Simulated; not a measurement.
Cost and result for the atomization energy of `CC[BH][AlH][CH3]` (15 atoms, 14 bonds).

Z-matrix (Å, degrees):
```
C
C 1 1.544
H 1 1.094 2 112.0
H 1 1.093 2 111.5 3 120.6
H 1 1.092 2 110.5 3 -119.5
B 2 1.566 1 103.9 3 -59.5
H 2 1.095 1 108.3 3 -179.4
H 2 1.093 1 108.8 3 63.7
Al 6 2.131 2 125.9 1 96.1
H 6 1.208 2 114.5 1 -78.1
C 9 1.964 6 121.7 2 -80.1
H 9 1.601 6 119.9 2 99.1
H 11 1.097 9 109.9 6 67.6
H 11 1.092 9 113.2 6 -172.1
H 11 1.095 9 111.6 6 -49.8
```

Charge 0, multiplicity 1. The structure was optimised at the PBE0-D4/def2-TZVP level. It is one conformer, not always the lowest. Program: an electronic-structure code. All runs use 4 threads of an Arm Neoverse V1 on a shared host. Times are those of one run each, without the atoms' runs, and a repeat can differ threefold. Electronic energies, without spin–orbit coupling; frozen cores. CCSD(T)/CBS adds CCSD(T) − MP2 in def2-TZVPP to the MP2 limit, and its time is that of the two runs behind it. T1 = 0.010. B3LYP takes the VWN-RPA correlation (the form of Gaussian; ORCA's B3LYP/G).

CCSD(T)/CBS is a level of theory with its own doubt, some kJ/mol a heavy atom from the limit and from the frozen cores, so smaller differences don't rank the functionals.

```
                             level  functions  wall time  atomization (kcal/mol)  difference from CCSD(T)/CBS  per bond
   PBE-D4/def2-TZVPP (with forces)        306      3.5 s                  1291.8                         15.7       1.1
                PBE0-D4/def2-TZVPP        306      4.1 s                  1282.8                          6.7       0.5
r2SCAN-D4/def2-TZVPP (with forces)        306        7 s                  1283.7                          7.6       0.5
 B3LYP-D4/def2-TZVPP (with forces)        306      7.5 s                  1280.6                          4.5       0.3
                 B2PLYP/def2-TZVPP        306      8.5 s                  1266.2                         -9.9      -0.7
                ωB97X-V/def2-TZVPP        306       12 s                  1281.3                          5.2       0.4
  ωB97M-V/def2-TZVPP (with forces)        306       18 s                  1281.7                          5.6       0.4
                    MP2/def2-QZVPP        598       42 s                  1272.1                         -4.0      -0.3
                CCSD(T)/def2-TZVPP        306     19 min                  1250.1                        -26.0      -1.9
                 CCSD(T)/CBS(def2)          –     20 min                  1276.1                          0.0       0.0
```

In def2-TZVPP, CCSD(T) changes the Hartree–Fock value by +265.3 kcal/mol (the triples alone add +12.7 kcal/mol) and MP2 changes it by +272.0 kcal/mol; breaking electron pairs costs correlation energy, which Hartree–Fock lacks. The D4 term adds +9.6 kcal/mol with B3LYP and +5.1 kcal/mol with PBE0; it sums over pairs of atoms, weighted by their polarisabilities, and B3LYP, whose exchange is more repulsive, gets the larger term. From PBE to PBE0 (25 % exact exchange), in def2-TZVPP and without D4, the atomization energy moves by −8.2 kcal/mol: exact exchange takes away binding that semilocal exchange gives to molecules.
